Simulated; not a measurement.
The numbers below are computed, except where a source is named.
All-electron atom: At+ in [Hg] 6p4.

Code: a radial shooting solver on a logarithmic mesh with Libxc functionals. Model: scalar-relativistic Kohn-Sham, SCAN, spin-polarised, spherical densities, finite nucleus; open shells are filled with parallel spins first (spin-orbit coupling, left out, can overturn this in heavy ions); meta-GGA in the generalised Kohn-Sham scheme; Fermi nuclear charge, rms radius 5.5391 fm.

Energy parts (hartree):
| part | energy |
|---|---|
| total | -22863.0970 |
| kinetic | 26103.2587 |
| electron-nucleus | -57245.4644 |
| Hartree | 8691.5364 |
| exchange-correlation | -412.4278 |

Orbitals (lengths in bohr, moments of r in powers of bohr; r(max) is where P^2 peaks):
orbital,occ.,eigenvalue (hartree),r(max),<1/r>
1s up,1,-3527.087,0.009300,107.2
1s down,1,-3527.086,0.009300,107.2
2s up,1,-640.8929,0.05428,25.24
2s down,1,-640.8921,0.05428,25.24
2p up,3,-545.1433,0.04555,21.86
2p down,3,-545.1419,0.04555,21.86
3s up,1,-157.1469,0.1531,9.350
3s down,1,-157.1459,0.1531,9.350
3p up,3,-129.8441,0.1540,8.378
3p down,3,-129.8428,0.1540,8.378
3d up,5,-103.1659,0.1258,7.829
3d down,5,-103.1645,0.1258,7.829
4s up,1,-37.53281,0.3434,4.038
4s down,1,-37.53138,0.3435,4.038
4p up,3,-28.55271,0.3633,3.615
4p down,3,-28.55144,0.3633,3.615
4d up,5,-18.50177,0.3683,3.256
4d down,5,-18.49994,0.3683,3.256
4f up,7,-7.54993,0.3280,2.882
4f down,7,-7.54720,0.3280,2.882
5s up,1,-7.29729,0.7365,1.734
5s down,1,-7.29619,0.7365,1.732
5p down,3,-4.71426,0.8208,1.496
5p up,3,-4.71332,0.8200,1.497
5d up,5,-1.81529,0.9606,1.170
5d down,5,-1.80906,0.9609,1.175
6s up,1,-1.07076,1.713,0.6615
6s down,1,-1.01004,1.694,0.6750
6p up,3,-0.57072,2.108,0.5165
6p down,1,-0.50540,2.113,0.5124

The highest occupied level is 6p down at -13.753 eV. The electron density at the nucleus is 3.805e+06 e/bohr^3 (large components only). For comparison, the ionisation energy in NIST's Atomic Spectra Database is 17.88 eV (semi-empirical). In exact Kohn-Sham theory the highest level is minus the ionisation energy, but local and semilocal functionals leave it too shallow, through self-interaction and a potential that decays too fast; potentials with the right tail come closer. The density falls to 0.001 e/bohr^3 at r = 4.30 bohr. The spin density at the nucleus is -17.67 e/bohr^3 (1s -0.56, 2s 0.21, 3s 1.13, 4s 1.80, 5s 6.58, 6s -26.83). Summed over all electrons, <r^2> = 63.56 bohr^2, which gives a Langevin (diamagnetic) susceptibility term of -50.3 x 10^-6 cm^3/mol.

The run behind this took 0.39 s of wall time on one thread (processor not recorded).
